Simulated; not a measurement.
CH₃₀Si₂₁, an alloyed nanocrystal cut from the lattice of silicon (1 C, side). Charge 0, multiplicity 1. Geometry PBE-D4/def2-SVP, basis def2-SVP.

Cartesian coordinates in Å:
```
C 1.661 1.622 2.868
Si -1.056 -2.794 2.819
Si 2.536 4.485 0.949
Si -1.057 3.491 1.488
Si -0.247 0.056 0.381
Si 0.559 2.934 -1.989
Si -3.893 -0.878 1.033
Si -3.067 -4.498 0.023
Si -2.229 -1.632 -2.363
Si 3.399 1.057 -0.178
Si 1.441 -0.678 -2.973
Si 0.614 -3.554 -0.547
Si 1.089 3.398 2.466
Si -1.763 -0.701 2.010
Si 1.829 0.370 1.437
Si -0.947 -4.327 1.036
Si 2.676 3.148 -0.981
Si -1.003 2.127 -0.425
Si -0.097 -1.478 -1.385
Si 0.720 1.414 -3.781
Si -3.780 -2.395 -0.766
Si 3.545 -0.500 -1.936
H 2.646 1.690 3.380
H 0.947 1.193 3.606
H 0.303 -2.655 3.460
H -2.018 -3.298 3.867
H 3.914 4.648 1.545
H 1.986 5.856 0.644
H -2.122 2.998 2.436
H -1.363 4.927 1.139
H 0.121 4.289 -2.495
H -4.902 -1.365 2.044
H -4.336 0.476 0.537
H -4.061 -5.031 1.025
H -2.998 -5.469 -1.131
H -2.627 -0.271 -2.877
H -2.187 -2.583 -3.535
H 4.755 1.239 0.469
H 1.511 -1.672 -4.111
H 1.966 -3.383 0.100
H 0.753 -4.545 -1.676
H 1.063 4.197 3.749
H -1.792 0.296 3.148
H 2.259 -0.965 2.000
H -0.532 -5.684 1.559
H 3.651 3.702 -1.994
H -2.358 1.978 -1.075
H -0.620 1.255 -4.456
H 1.703 1.932 -4.804
H -5.146 -2.539 -1.397
H 3.968 -1.852 -1.418
H 4.582 -0.031 -2.928
```

```json
{"run": "A", "HOMO (eV)": "-7.14", "LUMO (eV)": "-1.45"}
{"run": "B", "HOMO (eV)": "-6.44", "LUMO (eV)": "-2.00"}
{"run": "C", "HOMO (eV)": "-8.21", "LUMO (eV)": "-0.29"}
{"run": "D", "HOMO (eV)": "-9.41", "LUMO (eV)": "0.44"}
```

LC-ωPBE has ω = 0.4 bohr⁻¹. Single mean-field runs in def2-SVP are fitted with def2-universal-jkfit.

Q: The runs used CAM-B3LYP, LC-ωPBE, PBE0, r2SCAN. Estimate which is which.

A: A PBE0 (25 % exact exchange); B r2SCAN (0 % exact exchange); C CAM-B3LYP (range-separated); D LC-ωPBE (range-separated). Exact exchange lowers occupied and raises empty levels; among semilocal functionals meta-GGAs tend to open the gap a little, and such runs are hard to tell apart. The gap grows from 4.44 eV (r2SCAN) to 9.85 eV (LC-ωPBE).

Run times: 4 timed runs behind this (inputs of 52 atoms) took 7.5 to 12 s of wall time each, on one NVIDIA H100 GPU, with 2 threads of AMD EPYC 7R13. Of these: LC-wPBE/def2-SVP single point, 7.5 s. Launch command: `dft run in.yaml --threads 2 --pin off --events-out ev --progress --plain --max-ram 32768MiB --backend cuda --devices 0, --max-vram 18GiB`. The hosts and some GPUs were shared, and the program was a development build.
